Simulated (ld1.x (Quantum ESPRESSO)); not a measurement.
# What the settings do to the TM potential of thorium (Th)

Base potential:

ld1.x (Quantum ESPRESSO) 7.5 input, shortened:

```
&input
   title='Th', zed=90., rel=1, dft='PBE', iswitch=3,
   config='[Rn] 5f0 6d2 7s1.75 7p0.25'
 /
 &inputp
   pseudotype=2, tm=.true., lloc=0,
   nlcc=.true.
 /
4
6P  2  1   6.00   0.00  2.00  2.00  0.0
5D  3  2  10.00   0.00  1.50  1.50  0.0
5F  4  3   0.00   0.00  1.25  1.25  0.0
6S  1  0   2.00   0.00  2.35  2.35  0.0
 &test
   configts(1)='5d10 5f0 6s2 6p6 6d2 7s1.75 7p0.25'
 /
```

Occupied shells without a wave of their own: 6d, 7p, 7s. They enter only through the test configuration that unscreens the potential, and ld1.x also counts them in the model core charge.

Cutoffs, loose and tight: the cutoffs (Ry, on a coarse ladder) from which the occupation-weighted sum of valence levels, in a spherical-Bessel basis at the reference potential, stays within 10 and 1 mRy of its value at 400 Ry. They do not see the model core or the augmentation charge, which bear on the density cutoff. Test errors are all-electron minus pseudo excitation energies from the reference, over the configurations 5d10 5f0 6s2 6p6 6d2 7s2 7p0; 5d10 5f0 6s2 6p6 6d2 7s1 7p0; 5d10 5f0 6s2 6p6 6d2 7s0 7p0; 5d10 5f0 6s2 6p6 6d3 7s1 7p0; 5d10 5f0 6s2 6p6 6d1 7s2 7p1; 5d10 5f1 6s2 6p6 6d1 7s2 7p0; 5d10 5f1 6s2 6p6 6d1 7s1 7p0. A dash means not determined; rows that change the core or the reference have their own tests. The largest error is taken over the tests solved by every variant that gives reliable tests at all: 5d10 5f0 6s2 6p6 6d1 7s2 7p1; 5d10 5f0 6s2 6p6 6d2 7s0 7p0; 5d10 5f0 6s2 6p6 6d2 7s1 7p0; 5d10 5f0 6s2 6p6 6d2 7s2 7p0; 5d10 5f0 6s2 6p6 6d3 7s1 7p0; 5d10 5f1 6s2 6p6 6d1 7s1 7p0.

With those shells counted twice in exchange and correlation these files are broken, and their errors move erratically; no question is asked of them.

Cutoffs are not given where the Bessel-basis levels miss the radial ones by over 6 mRy, ghosts where they miss by over 20 mRy; a channel whose overlap is not positive is not tested.

The default core radius of the base comes out at 0.68 bohr.

| change | outcome | bound ghosts | largest test error (meV) |
| --- | --- | --- | --- |
| base | generated, misses its reference levels by 1.71 eV | not determined | +1347 |
| core correction a·sin(br)/r model core inside 1.30 bohr | generated, misses its reference levels by 1.71 eV | not determined | +1357 |
| wave 6s (bound): rc 2.35 bohr becomes 6s (bound): rc 2.44 bohr | generated, misses its reference levels by 2.49 eV | not determined | -1576 |
| wave 5d (bound): rc 1.50 bohr becomes 5d (bound): rc 0.96 bohr | generated, misses its reference levels by 1.71 eV | not determined | +1353 |
| type PAW; waves now 6s (bound): rcut 2.05, rcutus 2.35 bohr; 7s (bound): rcut 2.05, rcutus 2.35 bohr; 6p (bound): rc 2.00 bohr; 7p (bound): rc 2.00 bohr; 5d (bound): rcut 1.30, rcutus 1.50 bohr; 6d (bound): rcut 1.30, rcutus 1.50 bohr; 5f (bound): rcut 1.10, rcutus 1.25 bohr; 5f channel at 1.45 Ry: rcut 1.10, rcutus 1.25 bohr; local potential all-electron potential smoothed inside 1.00 bohr (lloc = -1); augmentation BESSEL, radius 1.00 bohr | failed: invmat: error in DGETRF | – | – |
| functional LDA (PZ) | generated, misses its reference levels by 1.78 eV | not determined | -1328 |
| all radii but the core radius scaled by about 1.34 (s 3.16, p 2.68, d 2.02, f 1.68 bohr) | generated, misses its reference levels by 6.16 eV | not determined | -3681 |
| reference 5d10 5f1 6s2 6p6 6d1 7s2 7p0 | failed: run_pseudo: Errors in PS-KS equation | – | – |
| wave 6p (bound): rc 2.00 bohr becomes 6p (bound): rc 2.36 bohr | generated, misses its reference levels by 1.71 eV | not determined | +1334 |
| wave 5f (bound): rc 1.25 bohr becomes 5f (bound): rc 0.96 bohr | generated, misses its reference levels by 1.71 eV | not determined | +1351 |
| fully relativistic | failed: the pseudo-atom did not reach self-consistency | – | – |

Timing: 11 timed runs behind this (3 unconverged or failed) lasted 0.16 to 5.8 s of wall time each (median 2.6 s), on one thread (processor not recorded).
